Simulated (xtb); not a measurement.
Br₂Hg (SMILES [Br][Hg][Br]), singlet, at a GFN2-xTB geometry (such geometries of metal compounds can be far from the true shape).

Here is a job for xtb.
```
$ xtb mol.xyz --gfn 2 --json

# file mol.xyz
3

Hg     0.00000000     0.00000000     0.00000000
Br     0.00000000     0.00000000     2.42322459
Br    -0.00000000    -0.00000000    -2.42322459
```

Task: Give the total energy at the level xtb with GFN2-xTB.

Result: -9.0333 Eh

Task: What is the computed HOMO-LUMO gap (GFN2-xTB)?

Result: 4.43 eV

Task: Estimate the partial charges in atom order that GFN2-xTB returns for this input.

Result: Hg1 0.24, Br2 -0.12, Br3 -0.12
